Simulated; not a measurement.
Results of a calculation; reference values are marked as such.
Problem. Excited configurations of Am LXXV: one electron is placed in a higher orbital outside [Ar] 3d2. The ground configuration is [Ar] 3d3. Code: a radial shooting solver on a logarithmic mesh with Libxc functionals. Model: Dirac Kohn-Sham, PBE, spin-unpolarised, spherical densities, point nucleus; open shells fill j = l - 1/2 first. Excitation = E - E(ground); binding = E(ion) - E, where the ion is the core of charge +75; n* = 75/sqrt(2 binding) in atomic units. These energies are relativistic, and a one-electron ion of charge +75 with no core already has n* below n in this formula (Dirac formula, point nucleus: 4s1/2 3.866, 4p1/2 3.866, 4d3/2 3.952, 4f5/2 3.978, 5s1/2 4.860, 5d3/2 4.946, 6p1/2 5.856, 6d3/2 5.943, 6f5/2 5.968, 7s1/2 6.853, 7f5/2 6.966). The quantum defect is therefore taken as that value minus n*, so that it holds no relativistic shift of the bare ion.

| outer orbital | excitation (eV) | binding (eV) | n* | quantum defect | eigenvalue (eV) | <r> (bohr) |
|---|---|---|---|---|---|---|
| 4s1/2 | 3610.9 | 5969.3 | 3.581 | 0.285 | -5924.7 | 0.2561 |
| 4p1/2 | 3743.8 | 5836.4 | 3.621 | 0.245 | -5790.3 | 0.2490 |
| 4d3/2 | 4367.9 | 5212.3 | 3.832 | 0.120 | -5167.0 | 0.2533 |
| 4f5/2 | 4625.1 | 4955.1 | 3.930 | 0.048 | -4903.6 | 0.2267 |
| 5s1/2 | 5925.5 | 3654.8 | 4.576 | 0.284 | -3631.7 | 0.4184 |
| 5d3/2 | 6296.7 | 3283.5 | 4.828 | 0.119 | -3260.6 | 0.4258 |
| 6p1/2 | 7152.1 | 2428.1 | 5.614 | 0.242 | -2412.4 | 0.6166 |
| 6d3/2 | 7323.4 | 2256.8 | 5.823 | 0.119 | -2241.7 | 0.6376 |
| 6f5/2 | 7391.1 | 2189.1 | 5.913 | 0.056 | -2173.2 | 0.6178 |
| 7s1/2 | 7805.7 | 1774.5 | 6.567 | 0.286 | -1763.9 | 0.8620 |

Estimate the row for 7f5/2.

Solution. excitation (eV) 7976.0; binding (eV) 1604.3; n* 6.907; quantum defect 0.059; eigenvalue (eV) -1593.7; <r> (bohr) 0.8731. The Delta-SCF ionisation energy is 9580.2 eV (NIST Atomic Spectra Database: 9560 eV, theoretical). Self-interaction in the functional shifts the binding energies and quantum defects, so they are the method's values and not measured ones. Spin polarisation and multiplet splitting are left out, so open shells lie too high by an amount that depends on their filling.

Beside tabulated values, note that spin-unpolarised runs miss the spin-polarisation part of the exchange energy of open shells.

Run times: 13 timed runs behind this needed 0.06 to 0.08 s of wall time each (median 0.07 s), on one thread (processor not recorded).
